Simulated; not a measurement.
ZnMe(nPr) (C₄H₁₀Zn). The state is a singlet with charge 0. Geometry PBE-D4/def2-SVP.

Cartesian coordinates in Å:
```
C 3.224 -0.319 -1.346
C -0.515 -0.541 -0.231
C -0.973 0.552 0.750
C -2.444 0.429 1.161
Zn 1.359 -0.429 -0.789
H 3.907 -0.276 -0.471
H 3.412 0.587 -1.960
H 3.517 -1.201 -1.954
H -0.687 -1.546 0.218
H -1.154 -0.517 -1.145
H -0.806 1.559 0.305
H -0.340 0.531 1.666
H -2.640 -0.548 1.652
H -2.748 1.229 1.869
H -3.111 0.491 0.276
```

LC-ωPBE has ω = 0.4 bohr⁻¹.

Task: Estimate the orbital energies around the gap (eV) with PBE-D4/def2-SVP, PBE-D4/def2-TZVP, revPBE-D4/def2-TZVP, PBE0-D4/def2-SVP, LC-ωPBE/def2-TZVP.

Result: 
```
orbital  PBE-D4/def2-SVP  PBE-D4/def2-TZVP  revPBE-D4/def2-TZVP  PBE0-D4/def2-SVP  LC-ωPBE/def2-TZVP
 HOMO−5            -8.78             -8.92                -8.87            -10.34             -13.31
 HOMO−4            -8.60             -8.73                -8.70            -10.16             -13.11
 HOMO−3            -7.77             -7.88                -7.83             -9.19             -12.03
 HOMO−2            -7.42             -7.54                -7.51             -8.84             -11.69
 HOMO−1            -7.14             -7.30                -7.21             -8.40             -11.37
   HOMO            -5.57             -5.71                -5.64             -6.73              -9.50
   LUMO            -0.26             -0.69                -0.59              0.44               1.88
 LUMO+1             0.56             -0.59                -0.50              1.49               1.93
 LUMO+2             0.79             -0.45                -0.40              1.75               2.08
 LUMO+3             1.52              0.69                 0.73              2.39               3.27
 LUMO+4             2.35              1.47                 1.51              3.26               4.24
 LUMO+5             2.35              1.84                 1.89              3.30               4.77
```

Wall time of the runs with 15 atoms in the input: PBE-D4/def2-SVP single point, 1.3 s; PBE0-D4/def2-SVP single point, 1.7 s; revPBE-D4/def2-TZVP single point, 2 s; PBE-D4/def2-TZVP single point, 2.6 s; LC-wPBE/def2-TZVP single point, 2.7 s. They ran on 4 threads of AMD EPYC 7B13. Launch command: `dft run in.yaml --threads 4 --pin off --events-out ev --progress --plain --max-ram 4787MiB`. This isn't a like-for-like benchmark. The hosts were shared, so the times are rough. The program was a development build.
